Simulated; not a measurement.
Task: Name a neutral molecule of C, S, Sb and H with LUMO energy (PBE0/def2-TZVPP) between -0.75 and -0.45 eV and LUMO energy (B3LYP/def2-TZVPP) between -0.90 and -0.60 eV (PBE0-D4/def2-TZVP geometry).

Result: `S[CH2][SbH2]` (-0.66 eV, -0.89 eV); `[CH3][SbH][CH2]S` (-0.55 eV, -0.78 eV). Other molecules can fit too; these were computed, each in one conformer that needn't be the lowest.

B3LYP here is the variant with VWN-RPA as its local correlation; programs differ in this.

Wall-clock time of a run on species here: PBE0-D4/def2-TZVP vibrational analysis, 2.1 min. It ran on 2 threads of Arm Neoverse V1. Shared host; development build.
